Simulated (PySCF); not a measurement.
Ranking problems on computed properties.

Each SMILES stands for a single optimised conformer of the isolated species, non-relativistic unless stated. Electronic properties by PySCF.

The conformers computed, where there is a choice (atom-mapped SMILES and torsion angles):
- `[SiH3:1][O:2][C:3]1=[C:4]([Cl:5])[CH:6]=[CH:7][SiH2:8][CH2:9]1`: Si1–O2–C3–C4 1°
- `[CH3:1][C:2]#[C:3][C:4]1=[C:5]([O:6][SiH2:7][OH:8])[C@H:9]1[F:10]`: C4–C5–O6–Si7 167°, C5–O6–Si7–O8 177°, H–O8–Si7–O6 22°
- `[CH2:1]=[CH:2][c:3]1[p:4][cH:5][c:6]([F:7])[c:8]([CH3:9])[p:10]1`: C1–C2–C3–P4 -2°
- `[CH3:1][n:2]1[cH:3][p:4][c:5]([CH:6]2[CH2:7][CH2:8]2)[c:9]1[C:10]#[N:11]`: P4–C5–C6–C7 33°
- `[SiH3:1][CH2:2][CH2:3][SiH2:4][C@@H:5]([Cl:6])[CH:7]1[CH2:8][CH2:9]1`: Si1–C2–C3–Si4 72°, C2–C3–Si4–C5 173°, C3–Si4–C5–Cl6 -63°, Si4–C5–C7–C8 85°
- `[N:1]#[C:2][C:3]1([O:4][C:5]([F:6])([F:7])[F:8])[CH2:9][CH2:10]1`: C2–C3–O4–C5 71°, C3–O4–C5–F6 -61°
- `[CH3:1][CH2:2][n:3]1[n:4][n+:5]([CH3:6])[c:7]([SiH3:8])[c:9]1[F:10]`: C1–C2–N3–N4 -101°
- `[F:1][C:2]([F:3])([F:4])[c:5]1[cH:6][cH:7][cH:8][cH:9][c:10]1[Cl:11]`: F1–C2–C5–C6 120°
- `[SiH3:1][C@H:2]([Cl:3])[SiH2:4][c:5]1[cH:6][cH:7][cH:8][o:9]1`: Si1–C2–Si4–C5 -60°, C2–Si4–C5–C6 148°
- `[CH3:1][Si@@H:2]([O:3][SiH3:4])[N:5]([SiH3:6])[SiH3:7]`: C1–Si2–O3–Si4 7°, C1–Si2–N5–Si6 51°
- `[CH2:1]=[CH:2][CH2:3][Si@@H:4]1[C:5](=[O:6])[SiH2:7][C@H:8]1[Cl:9]`: C1–C2–C3–Si4 106°, C2–C3–Si4–C5 44°

(1) Rank by dipole moment, highest first (PBE0/pcSseg-1 at GFN2-xTB geometries).
A. `[SiH3]CC[SiH2][C@@H](Cl)C1CC1`
B. `c1(pcn(c1C#N)C)C1CC1`
C. `[SiH3]OC1=C(Cl)C=C[SiH2]C1`
D. `C=Cc1pcc(F)c(C)p1`
E. `CC#CC1=C(O[SiH2]O)[C@H]1F`

(2) Rank by HOMO–LUMO gap, highest first (PBE0/pcSseg-1 at GFN2-xTB geometries).
A. `CC#CC1[C@@H](C=1O[SiH2]O)F`
B. `N#CC1(OC(F)(F)F)CC1`
C. `CCN1N=[N+](C)C([SiH3])=C1F`
D. `Cn1cpc(C2CC2)c1C#N`
E. `[SiH3]OC1=C(Cl)C=C[SiH2]C1`
F. `FC(F)(F)c1ccccc1Cl`
G. `C=CC1=PC(C)=C(F)C=P1`

(3) Give the two extremes of that set in kcal/mol.

(4) Rank by HOMO energy, lowest first (PBE0/pcSseg-1 at GFN2-xTB geometries).
A. `C[Si@@H](O[SiH3])N([SiH3])[SiH3]`
B. `Cn1cpc(C2CC2)c1C#N`
C. `FC(F)(F)c1ccccc1Cl`
D. `[SiH3][C@H](Cl)[SiH2]C1=CC=CO1`
E. `CCn1n[n+](C)c([SiH3])c1F`
F. `[SiH3]OC1=C(Cl)C=C[SiH2]C1`
G. `N#CC1(OC(F)(F)F)CC1`

(5) By how much do the two ends of that ranking differ?

(6) Rank by smallest rotational constant, highest first (GFN2-xTB).
A. `[C@@H]1([Si@H](CC=C)C(=O)[SiH2]1)Cl`
B. `[SiH3]OC1=C(Cl)C=C[SiH2]C1`
C. `N#CC1(OC(F)(F)F)CC1`
D. `[SiH3]CC[SiH2][C@@H](Cl)C1CC1`
E. `C1(c2pcn(c2C#N)C)CC1`

Answers

(1) B (3.01 D), E (2.39 D), A (1.49 D), C (0.89 D), D (0.40 D).

(2) B (8.83 eV), C (6.82 eV), F (6.38 eV), A (6.15 eV), D (5.83 eV), E (4.87 eV), G (4.45 eV).

(3) `C=Cc1pcc(F)c(C)p1`: 103 kcal/mol; `N#CC1(OC(F)(F)F)CC1`: 204 kcal/mol.

(4) E (-12.61 eV), G (-9.11 eV), C (-7.68 eV), A (-7.35 eV), D (-6.91 eV), B (-6.80 eV), F (-6.22 eV).

(5) By 6.39 eV, between `[SiH3]OC1=C(Cl)C=C[SiH2]C1` and `CCn1n[n+](C)c([SiH3])c1F`.

(6) C (0.908 GHz), A (0.646 GHz), E (0.563 GHz), B (0.512 GHz), D (0.385 GHz).

Cost: 11 timed runs behind this (PBE0/pcSseg-1 NMR shielding; inputs of 14 to 24 atoms) took 30 s to 2.6 min of wall time each (median 69 s), on one thread of various Arm Neoverse and Intel Xeon processors (where recorded). Some hosts were shared with other jobs, which can slow a run.
